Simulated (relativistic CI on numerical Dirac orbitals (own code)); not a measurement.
# Level scheme of Ts LXII

Method of calculation: Dirac-Coulomb-Breit CI, orbitals from a KLI potential per configuration, model QED (radiative potential, 1s self-energy scaled to tabulated hydrogen-like ionisation energies up to Z = 110 and extrapolated), unscaled Slater integrals (own radial code, finite nucleus).

Configurations in the expansion (outside the closed core [Ar] 3d10): 4s2 4p6 4d10 4f10, 4s2 4p6 4d9 4f11, 4s2 4p6 4d8 4f12, 4s2 4p6 4d10 4f9 5s, 4s2 4p6 4d10 4f8 5s2, 4s2 4p5 4d10 4f11, 4s2 4p4 4d10 4f12, 4s 4p6 4d10 4f11, 4s2 4p5 4d9 4f12, 4p6 4d10 4f12, 4s 4p6 4d9 4f12. Levels of other configurations are missing.

The lowest level is 4s2 4p6 4d10 4f10 5I_8, with 46 % of that term; Hund's rules for 4s2 4p6 4d10 4f10 give 5I with J = 8, in agreement.

```csv
No.,Configuration,Term,J,E (eV),%,Next component (%),Lifetime (s)
1,4s2 4p6 4d10 4f10,5I,8,0.000,46,41 3K,
2,4s2 4p6 4d10 4f10,3G,5,8.973,47,16 3H,
3,4s2 4p6 4d10 4f10,3D,2,10.188,29,23 1D,
4,4s2 4p6 4d10 4f10,3H,6,15.903,48,24 5G,2.92e-02
5,4s2 4p6 4d10 4f10,3F,4,17.983,49,15 3G,5.90e-01
6,4s2 4p6 4d10 4f10,3F,4,18.863,38,25 1G,1.01e-01
7,4s2 4p6 4d10 4f10,1D,2,26.742,28,25 3P,1.00e-02
8,4s2 4p6 4d10 4f10,3P,0,41.006,56,28 1S,1.29e-01
9,4s2 4p6 4d10 4f10,5I,7,48.454,69,26 3K,5.03e-07
10,4s2 4p6 4d10 4f10,5I,8,52.746,41,24 1L,8.53e-07
11,4s2 4p6 4d10 4f10,5F,5,57.066,37,24 3H,7.47e-07
12,4s2 4p6 4d10 4f10,3G,4,57.241,39,25 5F,5.83e-07
13,4s2 4p6 4d10 4f10,3H,6,58.154,38,35 5G,1.62e-06
14,4s2 4p6 4d10 4f10,3L,9,58.462,78,22 3M,6.46e-06
15,4s2 4p6 4d10 4f10,3D,1,58.999,54,23 5F,7.34e-07
16,4s2 4p6 4d10 4f10,5F,3,59.000,37,33 3D,9.70e-07
17,4s2 4p6 4d10 4f10,5S,2,59.312,35,29 3F,8.72e-07
18,4s2 4p6 4d10 4f10,3I,7,62.274,52,18 1K,5.60e-06
19,4s2 4p6 4d10 4f10,5G,5,62.609,46,21 5F,7.54e-07
20,4s2 4p6 4d10 4f10,3M,10,62.907,79,21 1N,4.87e-03
21,4s2 4p6 4d10 4f10,5D,4,64.240,28,25 1G,1.33e-06
22,4s2 4p6 4d10 4f10,3F,3,64.427,45,25 5G,6.77e-07
23,4s2 4p6 4d10 4f10,1I,6,66.512,34,31 3H,4.74e-06
24,4s2 4p6 4d10 4f10,3G,5,67.331,33,26 3H,2.15e-06
25,4s2 4p6 4d10 4f10,3H,6,68.831,26,22 3I,1.56e-06
26,4s2 4p6 4d10 4f10,3H,4,68.930,34,29 1G,1.85e-06
27,4s2 4p6 4d10 4f10,1D,2,69.099,38,20 3F,6.37e-06
28,4s2 4p6 4d10 4f10,5D,3,69.105,41,36 3F,8.24e-07
29,4s2 4p6 4d10 4f10,3K,8,70.914,43,40 1L,1.39e-04
30,4s2 4p6 4d10 4f10,3I,7,73.830,36,33 3K,7.30e-06
31,4s2 4p6 4d10 4f10,1G,4,75.717,31,29 3H,1.56e-06
32,4s2 4p6 4d10 4f10,3F,2,75.864,53,19 3P,1.43e-06
33,4s2 4p6 4d10 4f10,5D,1,75.940,44,41 3P,7.25e-07
34,4s2 4p6 4d10 4f10,3G,3,76.733,36,29 1F,7.49e-06
35,4s2 4p6 4d10 4f10,3H,5,78.320,42,31 3G,1.87e-06
36,4s2 4p6 4d10 4f10,3G,4,88.120,44,21 3F,5.23e-06
37,4s2 4p6 4d10 4f10,1I,6,89.262,41,36 3I,2.84e-05
38,4s2 4p6 4d10 4f10,3F,3,90.292,54,20 3G,1.68e-06
39,4s2 4p6 4d10 4f10,3P,0,91.549,89,11 1S,1.79e-05
40,4s2 4p6 4d10 4f10,3D,2,93.444,41,25 3F,7.17e-06
41,4s2 4p6 4d10 4f10,3P,1,94.396,58,34 3D,1.84e-06
42,4s2 4p6 4d10 4f10,3H,5,94.511,50,43 1H,4.86e-06
43,4s2 4p6 4d10 4f10,5I,6,100.311,66,21 3H,2.84e-07
44,4s2 4p6 4d10 4f10,5I,5,105.744,35,25 3G,3.94e-07
45,4s2 4p6 4d10 4f10,3K,7,106.280,27,24 3L,4.55e-07
46,4s2 4p6 4d10 4f10,3K,8,106.860,39,37 3M,4.69e-07
47,4s2 4p6 4d10 4f10,5I,4,107.015,28,19 5F,3.42e-07
48,4s2 4p6 4d10 4f10,5F,2,107.962,65,30 1D,3.84e-07
49,4s2 4p6 4d10 4f10,3G,3,109.098,38,25 5F,3.77e-07
50,4s2 4p6 4d10 4f10,3P,1,110.918,59,30 5F,5.24e-07
51,4s2 4p6 4d10 4f10,3M,9,111.005,78,22 3L,7.12e-07
52,4s2 4p6 4d10 4f10,5S,2,111.118,36,22 1D,4.09e-07
53,4s2 4p6 4d10 4f10,5G,4,111.906,40,27 3F,3.35e-07
54,4s2 4p6 4d10 4f10,3G,4,112.422,24,23 3F,6.60e-07
55,4s2 4p6 4d10 4f10,3L,8,113.106,41,40 1L,1.07e-06
56,4s2 4p6 4d10 4f10,3K,6,113.176,44,43 3H,7.42e-07
57,4s2 4p6 4d10 4f10,3F,2,114.483,36,26 5G,4.72e-07
58,4s2 4p6 4d10 4f10,5D,3,115.135,31,26 3F,6.50e-07
59,4s2 4p6 4d10 4f10,3K,7,115.369,34,26 3L,9.55e-07
60,4s2 4p6 4d10 4f10,3I,5,115.489,41,24 3H,6.56e-07
61,4s2 4p6 4d10 4f10,3P,0,115.589,77,21 5D,8.24e-07
62,4s2 4p6 4d10 4f10,3I,6,117.246,43,32 1I,8.66e-07
63,4s2 4p6 4d10 4f10,1N,10,119.484,79,21 3M,1.70e-06
64,4s2 4p6 4d10 4f10,3H,4,120.141,39,37 3F,5.66e-07
65,4s2 4p6 4d10 4f10,3H,5,120.252,46,23 3G,7.13e-07
66,4s2 4p6 4d10 4f10,5D,2,121.937,57,25 3P,3.69e-07
67,4s2 4p6 4d10 4f10,3F,3,122.865,53,30 3G,6.77e-07
68,4s2 4p6 4d10 4f10,3K,6,123.229,49,36 3H,5.13e-07
69,4s2 4p6 4d10 4f10,1L,8,124.216,54,37 3K,1.45e-06
70,4s2 4p6 4d10 4f10,3G,4,124.572,41,38 3H,8.54e-07
```

Energies count from the lowest computed level; lifetimes are radiative, by E1, M1, E2, M2 decay to levels of this space only; some are left blank where a channel outside the calculation adds to the decay or the decay crosses a small, uncertain gap.

The mean weight of the leading LS term, summed over parents, in these 70 levels is 45 %, and that of the leading jj configuration (from the same eigenvectors) 98 %, so jj coupling describes them better and the LS labels are nominal.

At this charge energies of transitions that change n are usually good to better than 1 %, and those within a shell (Δn = 0) to a few per cent.

LS names give the leading component of a level, which can be under half, so a name can repeat, a term be missing and a line seem to break the LS rules.

The run behind this needed 1.2 s of wall time on one thread (processor not recorded).
